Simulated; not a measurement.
Input (CCSD(T)/aug-cc-pVDZ):

Input:
```yaml
crystal:
  periodic: [false, false, false]
  atoms:
    - {symbol: C, position_ang: [2.53473254, 0.00161516, -0.24777966]}
    - {symbol: C, position_ang: [1.20361177, 0.73198683, -0.37363065]}
    - {symbol: C, position_ang: [0.01149827, -0.22597742, -0.06440536]}
    - {symbol: C, position_ang: [-1.31525223, 0.57145524, -0.26006987]}
    - {symbol: C, position_ang: [-2.52643592, -0.32094191, -0.01960131]}
    - {symbol: O, position_ang: [0.10226073, -0.80545094, 1.12962024]}
    - {symbol: H, position_ang: [2.63871165, -0.75209721, -1.03685475]}
    - {symbol: H, position_ang: [2.54015230, -0.51894187, 0.71221627]}
    - {symbol: H, position_ang: [3.39920051, 0.67314703, -0.30795484]}
    - {symbol: H, position_ang: [1.09929989, 1.17879612, -1.37465440]}
    - {symbol: H, position_ang: [1.16403395, 1.54680956, 0.36157663]}
    - {symbol: H, position_ang: [0.01869773, -0.96055603, -0.94312967]}
    - {symbol: H, position_ang: [-1.31349412, 1.38891239, 0.47327381]}
    - {symbol: H, position_ang: [-1.35852477, 1.02215468, -1.26384553]}
    - {symbol: H, position_ang: [-2.37980312, -0.83249918, 0.93402816]}
    - {symbol: H, position_ang: [-3.47090137, 0.23530349, 0.00177769]}
    - {symbol: H, position_ang: [-2.60438504, -1.08624888, -0.80047433]}
basis:
  gaussian:
    orbitals: aug-cc-pVDZ
total_charge: -1
magnetization: {spin_polarized: false}
correlation: {method: ccsd_t, electrons: outside_noble_gas}
output: {forces: true}
```

Output:

```
Functional definition: HF
integrals: 1.65 GiB planned
2332 factors; integrals over basis functions are off by at most 6.5e-4 eV
1.15 GiB of device memory are held for the factors and their scratch space
mean field: 1.50 GiB planned
mean field evaluation 1: about -7358.5480 eV, gradient 4.2e1 eV
mean field evaluation 2: about -7358.5637 eV, gradient 4.2e1 eV
mean field evaluation 4: about -7363.2968 eV, gradient 7.0e0 eV
mean field evaluation 8: about -7363.4246 eV, gradient 3.7e-1 eV
mean field evaluation 16: about -7363.2779 eV, gradient 7.0e0 eV
mean field -7363.42532296 eV, -270.6008895099 hartree, gradient 3.0e-6 eV, S^2 0.000000; 0 other end points of the search recorded, 0 dependent functions left out
6 core orbitals not correlated
reference -7363.42532296 eV, -270.6008895099 hartree; 19, 19 occupied and 212, 212 virtual orbitals, 2332 factors
densities: 11.69 GiB planned
second order -26.65649673 eV of doubles, -0.00000000 eV of singles
coupled cluster: 10.86 GiB planned
cycle   1  -27.49619015 eV  change   -8.4e-1 eV  update   1.4e-1
cycle   2  -28.15035526 eV  change   -6.5e-1 eV  update   5.2e-2
cycle   3  -28.38524697 eV  change   -2.3e-1 eV  update   3.7e-2
cycle   4  -28.42231028 eV  change   -3.7e-2 eV  update   1.4e-2
cycle   5  -28.41394988 eV  change    8.4e-3 eV  update   1.0e-2
cycle   6  -28.41183887 eV  change    2.1e-3 eV  update   5.8e-3
cycle   7  -28.41299309 eV  change   -1.2e-3 eV  update   3.2e-3
cycle   8  -28.41303242 eV  change   -3.9e-5 eV  update   1.6e-3
cycle   9  -28.41266628 eV  change    3.7e-4 eV  update   7.0e-4
cycle  10  -28.41298645 eV  change   -3.2e-4 eV  update   3.6e-4
cycle  11  -28.41305857 eV  change   -7.2e-5 eV  update   1.9e-4
cycle  12  -28.41293942 eV  change    1.2e-4 eV  update   9.3e-5
cycle  13  -28.41287649 eV  change    6.3e-5 eV  update   4.8e-5
cycle  14  -28.41286884 eV  change    7.7e-6 eV  update   2.4e-5
cycle  15  -28.41284891 eV  change    2.0e-5 eV  update   1.3e-5
cycle  16  -28.41283998 eV  change    8.9e-6 eV  update   6.6e-6
perturbative correction -1.03282514 eV, -0.0379556239 hartree
the calculation of the forces begins
1.15 GiB of device memory are held for the factors and their scratch space
Total energy: -7392.87098808 eV, -271.6829977442 hartree
Atom 0 at     2.534733     0.001615    -0.247780 Å, force    -0.040101    -0.006094    -0.002097 eV/Å
Atom 1 at     1.203612     0.731987    -0.373631 Å, force    -0.130312    -0.100891     0.026704 eV/Å
Atom 2 at     0.011498    -0.225977    -0.064405 Å, force    -0.066317     0.455502    -0.827060 eV/Å
Atom 3 at    -1.315252     0.571455    -0.260070 Å, force     0.143909    -0.083415     0.014341 eV/Å
Atom 4 at    -2.526436    -0.320942    -0.019601 Å, force     0.040200    -0.000977    -0.005717 eV/Å
Atom 5 at     0.102261    -0.805451     1.129620 Å, force     0.082622    -0.549918     1.055246 eV/Å
Atom 6 at     2.638712    -0.752097    -1.036855 Å, force     0.029510    -0.321906    -0.348725 eV/Å
Atom 7 at     2.540152    -0.518942     0.712216 Å, force     0.039376    -0.217098     0.430448 eV/Å
Atom 8 at     3.399201     0.673147    -0.307955 Å, force     0.356037     0.295333    -0.026793 eV/Å
Atom 9 at     1.099300     1.178796    -1.374654 Å, force    -0.064771     0.171263    -0.440400 eV/Å
Atom 10 at     1.164034     1.546810     0.361577 Å, force    -0.032615     0.344781     0.333354 eV/Å
Atom 11 at     0.018698    -0.960556    -0.943130 Å, force     0.005210    -0.214960    -0.188305 eV/Å
Atom 12 at    -1.313494     1.388912     0.473274 Å, force     0.018415     0.348033     0.331053 eV/Å
Atom 13 at    -1.358525     1.022155    -1.263846 Å, force     0.002819     0.175571    -0.443447 eV/Å
Atom 14 at    -2.379803    -0.832499     0.934028 Å, force     0.027183    -0.217875     0.430997 eV/Å
Atom 15 at    -3.470901     0.235303     0.001778 Å, force    -0.391541     0.247688     0.006911 eV/Å
Atom 16 at    -2.604385    -1.086249    -0.800474 Å, force    -0.019623    -0.325038    -0.346510 eV/Å
Dipole moment:    -0.058943     0.477413    -0.632512 e Å
```
